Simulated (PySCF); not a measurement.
Ranking problems on computed properties.

Each SMILES stands for a single optimised conformer of the isolated species, non-relativistic unless stated. Electronic properties by PySCF.

Dipoles, sizes and rotational constants follow the conformer. The torsions of the flexible species, by atom-mapped SMILES:
- `[CH3:1]/[N:2]=[CH:3]/[CH2:4][C:5]#[N:6]`: N2–C3–C4–C5 122°
- `[CH2:1]=[C:2]=[C:3]([CH2:4][F:5])[C@@H:6]([F:7])[C:8]#[N:9]`: C2–C3–C4–F5 -116°, C2–C3–C6–F7 -103°
- `[CH3:1][C:2]([F:3])([F:4])[C@@H:5]([F:6])[C:7]#[O+:8]`: C1–C2–C5–F6 48°
- `[CH2:1]=[N:2][SiH2:3][n:4]1[cH:5][cH:6][cH:7][cH:8]1`: C1–N2–Si3–N4 128°, N2–Si3–N4–C5 47°
- `[CH:1]#[C:2]/[CH:3]=[N:4]\[CH:5][CH2:6][C:7]#[N:8]`: C3–N4–C5–C6 -169°, N4–C5–C6–C7 116°
- `[F:1][C:2]([F:3])([F:4])[O:5][C:6]1[CH2:7][CH2:8]1`: F1–C2–O5–C6 -169°, C2–O5–C6–C7 -134°
- `[N:1]#[C:2][Si@H:3]1[SiH2:4][Si@@H:5]([PH:6])[SiH2:7]1`: H–P6–Si5–Si4 52°
- `[CH2:1]/[CH:2]=[CH:3]\[O:4][C:5]([F:6])([F:7])[F:8]`: C2–C3–O4–C5 180°, C3–O4–C5–F6 180°
- `[CH2:1][NH:2][C:3](=[O:4])[CH2:5][C:6]([Cl:7])([Cl:8])[Cl:9]`: C1–N2–C3–O4 0°, N2–C3–C5–C6 180°, C3–C5–C6–Cl7 180°
- `[O:1]=[C:2][NH:3]/[CH:4]=[CH:5]\[O:6][C:7]([F:8])([F:9])[F:10]`: O1–C2–N3–C4 180°, C2–N3–C4–C5 180°, C4–C5–O6–C7 180°, C5–O6–C7–F8 180°
- `[CH2:1]=[C:2][SiH2:3][NH:4][SiH2:5][NH2:6]`: C1–C2–Si3–N4 -135°, C2–Si3–N4–Si5 -169°, Si3–N4–Si5–N6 174°, H–N6–Si5–N4 -50°, H–N6–Si5–N4 176°

Problem. Rank by HOMO energy, highest first (PBE0/def2-SVPD at GFN2-xTB geometries).
A. `c1ccn(c1)[SiH2]N=C`
B. `C/N=C/CC#N`
C. `CC(F)(F)[C@@H](F)C#[O+]`
D. `C=C=C(CF)[C@@H](F)C#N`

Solution. A (-6.09 eV), B (-7.79 eV), D (-8.62 eV), C (-15.33 eV).

Problem. By how much do the two ends of that ranking differ?

Solution. By 9.24 eV, between `C=N[SiH2]n1cccc1` and `CC(F)(F)[C@@H](F)C#[O+]`.

Problem. Rank by HOMO–LUMO gap, lowest first (PBE0/def2-SVPD at GFN2-xTB geometries).
A. `C=N[SiH2]n1cccc1`
B. `C/N=C/CC#N`
C. `C(C([C@@H](F)C#N)=C=C)F`
D. `CC(F)(F)[C@@H](F)C#[O+]`

Solution. A (4.87 eV), D (6.09 eV), B (7.04 eV), C (7.49 eV).

Problem. Rank by lowest triplet excitation (Tamm–Dancoff), lowest first (TDA PBE0/def2-SVPD at GFN2-xTB geometries).
A. `CC(F)(F)[C@@H](F)C#[O+]`
B. `C=N[SiH2]N1C=CC=C1`
C. `C/N=C/CC#N`
D. `C(=C([C@H](C#N)F)CF)=C`

Solution. B (3.39 eV), C (4.20 eV), A (4.30 eV), D (4.52 eV).

Problem. Give the two extremes of that set in kJ/mol.

Solution. `C=N[SiH2]n1cccc1`: 327 kJ/mol; `C=C=C(CF)[C@@H](F)C#N`: 436 kJ/mol.

Problem. Rank by static isotropic polarisability, lowest first (PBE0/def2-SVPD at GFN2-xTB geometries).
A. `C=N[SiH2]N1C=CC=C1`
B. `C(=C([C@H](C#N)F)CF)=C`
C. `C/N=C/CC#N`
D. `CC(F)(F)[C@@H](F)C#[O+]`

Solution. D (50.8 au), C (60.8 au), B (77.4 au), A (96.4 au).

Problem. Give the two extremes of that set as polarisability volumes in Å³.

Solution. `CC(F)(F)[C@@H](F)C#[O+]`: 7.53 Å³; `C=N[SiH2]n1cccc1`: 14.28 Å³.

Problem. Rank by isotropic g value, lowest first (unrestricted B3LYP/pcH-1, mean-field spin–orbit at GFN2-xTB geometries).
A. `C(O/C=C\[CH2])(F)(F)F` [radical]
B. `FC(F)(F)O[C]1CC1` [radical]
C. `N#C[Si@H]1[SiH2][Si@@H]([PH])[SiH2]1` [radical]
D. `[CH](/N=C\C#C)CC#N` [radical]

Solution. D (2.00236), A (2.00287), B (2.00314), C (2.01062).

Problem. Give the two extremes of that set as shifts from the free-electron value 2.002319.

Solution. `C#C/C=N\[CH]CC#N` [doublet state]: +50 ppm; `N#C[Si@H]1[SiH2][Si@@H]([PH])[SiH2]1` [doublet state]: +8300 ppm.

Problem. Rank by smallest rotational constant, highest first (GFN2-xTB).
A. `FC(F)(F)O[C]1CC1` [radical]
B. `[CH2]NC(=O)CC(Cl)(Cl)Cl` [radical]
C. `O=[C]N/C=C\OC(F)(F)F` [radical]
D. `[C](=C)[SiH2]N[SiH2]N` [radical]
E. `[CH2]/C=C\OC(F)(F)F` [radical]
F. `C/N=C/CC#N`

Solution. F (1.516 GHz), A (1.365 GHz), E (1.109 GHz), D (0.798 GHz), B (0.591 GHz), C (0.492 GHz).

Problem. By how much do the two ends of that ranking differ?

Solution. By 1.024 GHz, between `C/N=C/CC#N` and `O=[C]N/C=C\OC(F)(F)F` [doublet state].

Cost: 11 timed runs behind this (inputs of 12 to 16 atoms) needed 26 s to 2.4 min of wall time each (median 50 s), on one thread of various AMD EPYC and Arm Neoverse processors. The hosts were shared with other jobs.
